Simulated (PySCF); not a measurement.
Isomers of C4H8F2O2.

All values: CAM-B3LYP/def2-SVPD (PySCF) at GFN2-xTB geometries, gas phase, one conformer each. Core orbitals are frozen in the response; Δα² is half the sum of the squared differences of the principal polarisabilities. Dipoles and anisotropies that the point group forbids are given as zero.

Task: Rank by HOMO energy, highest first.
A. `[CH3:1][O:2][C:3]([F:4])([CH2:5][F:6])[O:7][CH3:8]` with C1–O2–C3–F4 -62°, O2–C3–C5–F6 -67°, O2–C3–O7–C8 51°
B. `[CH3:1][O:2][C@H:3]([CH2:4][F:5])[O:6][CH2:7][F:8]` with C1–O2–C3–C4 -75°, O2–C3–C4–F5 86°, O2–C3–O6–C7 -63°, C3–O6–C7–F8 -72°
C. `[CH3:1][O:2][CH2:3][C@H:4]([F:5])[O:6][CH2:7][F:8]` with C1–O2–C3–C4 74°, O2–C3–C4–F5 -85°, C3–C4–O6–C7 -172°, C4–O6–C7–F8 71°
D. `[CH3:1][O:2][C@@H:3]([F:4])[CH2:5][O:6][CH2:7][F:8]` with C1–O2–C3–F4 67°, O2–C3–C5–O6 163°, C3–C5–O6–C7 86°, C5–O6–C7–F8 71°
E. `[CH3:1][CH:2]([O:3][CH2:4][F:5])[O:6][CH2:7][F:8]` with C1–C2–O3–C4 -178°, C2–O3–C4–F5 -64°, C1–C2–O6–C7 -110°, C2–O6–C7–F8 70°

Result: C (-9.33 eV), B (-9.49 eV), A (-9.90 eV), D (-10.02 eV), E (-10.21 eV).

Task: Rank by HOMO–LUMO gap, lowest first.
A. `[CH3:1][O:2][C:3]([F:4])([CH2:5][F:6])[O:7][CH3:8]` with C1–O2–C3–F4 -62°, O2–C3–C5–F6 -67°, O2–C3–O7–C8 51°
B. `[CH3:1][O:2][C@@H:3]([F:4])[CH2:5][O:6][CH2:7][F:8]` with C1–O2–C3–F4 67°, O2–C3–C5–O6 163°, C3–C5–O6–C7 86°, C5–O6–C7–F8 71°
C. `[CH3:1][CH:2]([O:3][CH2:4][F:5])[O:6][CH2:7][F:8]` with C1–C2–O3–C4 -178°, C2–O3–C4–F5 -64°, C1–C2–O6–C7 -110°, C2–O6–C7–F8 70°
D. `[CH3:1][O:2][CH2:3][C@H:4]([F:5])[O:6][CH2:7][F:8]` with C1–O2–C3–C4 74°, O2–C3–C4–F5 -85°, C3–C4–O6–C7 -172°, C4–O6–C7–F8 71°
E. `[CH3:1][O:2][C@H:3]([CH2:4][F:5])[O:6][CH2:7][F:8]` with C1–O2–C3–C4 -75°, O2–C3–C4–F5 86°, O2–C3–O6–C7 -63°, C3–O6–C7–F8 -72°

Result: D (10.65 eV), E (10.79 eV), A (11.12 eV), B (11.28 eV), C (11.49 eV).

All values together:

```json
{"SMILES": "CO[C@@H](F)[C@H](F)OC", "μ (D)": "2.21", "HOMO (eV)": "-9.98", "LUMO (eV)": "1.36", "α (Å³)": "9.15", "Δα (Å³)": "2.14"}
{"SMILES": "CC(OCF)OCF", "μ (D)": "1.04", "HOMO (eV)": "-10.21", "LUMO (eV)": "1.28", "α (Å³)": "9.04", "Δα (Å³)": "1.68"}
{"SMILES": "COC[C@H](F)OCF", "μ (D)": "1.31", "HOMO (eV)": "-9.33", "LUMO (eV)": "1.33", "α (Å³)": "9.07", "Δα (Å³)": "2.55"}
{"SMILES": "COC(F)(CF)OC", "μ (D)": "1.61", "HOMO (eV)": "-9.90", "LUMO (eV)": "1.23", "α (Å³)": "8.93", "Δα (Å³)": "1.84"}
{"SMILES": "CCOC(F)(F)OC", "μ (D)": "2.51", "HOMO (eV)": "-10.31", "LUMO (eV)": "1.29", "α (Å³)": "8.96", "Δα (Å³)": "2.28"}
{"SMILES": "CCOCOC(F)F", "μ (D)": "3.31", "HOMO (eV)": "-10.09", "LUMO (eV)": "1.18", "α (Å³)": "9.09", "Δα (Å³)": "2.01"}
{"SMILES": "CO[C@@H](F)[C@@H](F)OC", "μ (D)": "0.00", "HOMO (eV)": "-10.13", "LUMO (eV)": "1.42", "α (Å³)": "9.17", "Δα (Å³)": "3.00"}
{"SMILES": "CO[C@@H](F)COCF", "μ (D)": "2.86", "HOMO (eV)": "-10.02", "LUMO (eV)": "1.26", "α (Å³)": "9.09", "Δα (Å³)": "2.80"}
{"SMILES": "CO[C@H](CF)OCF", "μ (D)": "1.51", "HOMO (eV)": "-9.49", "LUMO (eV)": "1.30", "α (Å³)": "9.02", "Δα (Å³)": "1.72"}
```

Conformers: `[CH3:1][O:2][C@@H:3]([F:4])[C@H:5]([F:6])[O:7][CH3:8]` with C1–O2–C3–F4 72°, O2–C3–C5–F6 -176°, C3–C5–O7–C8 -171°; `[CH3:1][CH:2]([O:3][CH2:4][F:5])[O:6][CH2:7][F:8]` with C1–C2–O3–C4 -178°, C2–O3–C4–F5 -64°, C1–C2–O6–C7 -110°, C2–O6–C7–F8 70°; `[CH3:1][O:2][CH2:3][C@H:4]([F:5])[O:6][CH2:7][F:8]` with C1–O2–C3–C4 74°, O2–C3–C4–F5 -85°, C3–C4–O6–C7 -172°, C4–O6–C7–F8 71°; `[CH3:1][O:2][C:3]([F:4])([CH2:5][F:6])[O:7][CH3:8]` with C1–O2–C3–F4 -62°, O2–C3–C5–F6 -67°, O2–C3–O7–C8 51°; `[CH3:1][CH2:2][O:3][C:4]([F:5])([F:6])[O:7][CH3:8]` with C1–C2–O3–C4 93°, C2–O3–C4–F5 61°, O3–C4–O7–C8 -54°; `[CH3:1][CH2:2][O:3][CH2:4][O:5][CH:6]([F:7])[F:8]` with C1–C2–O3–C4 179°, C2–O3–C4–O5 69°, O3–C4–O5–C6 62°, C4–O5–C6–F7 88°; `[CH3:1][O:2][C@@H:3]([F:4])[C@@H:5]([F:6])[O:7][CH3:8]` with C1–O2–C3–F4 71°, O2–C3–C5–F6 61°, C3–C5–O7–C8 170°; `[CH3:1][O:2][C@@H:3]([F:4])[CH2:5][O:6][CH2:7][F:8]` with C1–O2–C3–F4 67°, O2–C3–C5–O6 163°, C3–C5–O6–C7 86°, C5–O6–C7–F8 71°; `[CH3:1][O:2][C@H:3]([CH2:4][F:5])[O:6][CH2:7][F:8]` with C1–O2–C3–C4 -75°, O2–C3–C4–F5 86°, O2–C3–O6–C7 -63°, C3–O6–C7–F8 -72°.

Cost: 9 timed runs behind this (TDDFT CAM-B3LYP/def2-SVPD; inputs of 16 atoms) needed 60 s to 2.2 min of wall time each (median 76 s), on one thread of various Arm Neoverse processors. The hosts were shared with other jobs.
